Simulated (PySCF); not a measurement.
Several molecules and their computed UV-vis stick spectra, shuffled. Computed with TDDFT PBE0/def2-SVPD, vertical, gas phase, core orbitals frozen in the response in PySCF. Geometries: PBE0-D3(BJ)/def2-SVP; one conformer of each isolated species. Triplets are in the Tamm–Dancoff approximation. Relativistic effects are left out although some hold elements past zinc. Ions are computed without counter-ions or solvent.

A. `C1CC[NH2+]C1`
B. `[NH3]->[Cu][Br]`
C. `CO[SiH2][GeH3]`
D. `C=N[C@]12C[C@](B(O)O)(C1)C2`
E. `CC(C)(C)c1ccc[s+]c1`

Lowest singlet levels (six at most, fewer where fewer were computed) with oscillator strengths:

1. 4.49 eV (f 0.033); 4.61 eV (f 0.001); 4.88 eV (f 0.000); 5.03 eV (f 0.023); 5.31 eV (f 0.023); 5.59 eV (f 0.000); T1 3.20 eV
2. 4.73 eV (f 0.001); 6.09 eV (f 0.007); 6.85 eV (f 0.001); 6.89 eV (f 0.000); 7.10 eV (f 0.355); 7.15 eV (f 0.008); T1 3.96 eV
3. 6.61 eV (f 0.008); 6.66 eV (f 0.022); 7.36 eV (f 0.112); 7.44 eV (f 0.011); 7.57 eV (f 0.010); 7.64 eV (f 0.182); T1 5.97 eV
4. 4.25 eV (f 0.013 summed over 2 states); 4.71 eV (f 0.019); 5.07 eV (f 0.000 summed over 2 states); 5.65 eV (f 0.000 summed over 3 states); 5.70 eV (f 0.004 summed over 2 states); 5.91 eV (f 0.048); T1 4.02 eV
5. 8.59 eV (f 0.006); 9.26 eV (f 0.021); 9.37 eV (f 0.026); 9.49 eV (f 0.020); 9.53 eV (f 0.037); 9.92 eV (f 0.002); T1 8.44 eV

Question: Which spectrum belongs to which structure?

Answer: 1 = E, 2 = D, 3 = C, 4 = B, 5 = A.
- A: S1 at 8.59 eV, HOMO→LUMO (98%); Löwdin shares by element: HOMO carbon 46% or more, hydrogen 27% or more (atoms not listed hold the other 28%); LUMO hydrogen 36% or more, nitrogen 16%, carbon 11% or more (atoms not listed hold the other 37%); HOMO -14.27 and LUMO -4.56 eV.
- B: S1 at 4.25 eV, HOMO-1/HOMO→LUMO (≥92%); for S1 the Löwdin share of copper is 23% in HOMO and 48% in LUMO; HOMO -6.41 and LUMO -1.08 eV; point group C3v, 5 of its 11 listed states under f = 0.0005.
- C: S1 at 6.61 eV, HOMO→LUMO (48%), HOMO-1→LUMO (48%); Löwdin shares by element: HOMO germanium 28%, silicon 27%, oxygen 15%, hydrogen 9% or more (atoms not listed hold the other 20%); LUMO silicon 32%, germanium 20%, hydrogen 18% or more (atoms not listed hold the other 30%); HOMO -8.09 and LUMO -0.15 eV.
- D: S1 at 4.73 eV, HOMO→LUMO (93%); Löwdin shares by element: HOMO nitrogen 52%, carbon 32% or more (atoms not listed hold the other 16%); LUMO (one of a set within 0.03 eV) carbon 37% or more, nitrogen 33%, hydrogen 13% or more (atoms not listed hold the other 16%); HOMO -7.06 and LUMO -0.39 eV.
- E: S1 at 4.49 eV, HOMO→LUMO (93%); Löwdin shares by element: HOMO carbon 51% or more (atoms not listed hold the other 49%); LUMO carbon 56% or more, sulfur 25% (atoms not listed hold the other 19%); HOMO -12.73 and LUMO -7.49 eV; point group Cs, 2 of its 6 listed states under f = 0.0005.

A slash joins orbitals within 0.01 eV of each other, whose weights are summed (≥ marks a lower bound).

Timing: 5 timed runs behind this (TDDFT PBE0/def2-SVPD; inputs of 6 to 23 atoms) needed 9.1 s to 12 min of wall time each (median 3.2 min), on one thread of Arm Neoverse N1 or Arm Neoverse V1 (where recorded). Some hosts were shared with other jobs.
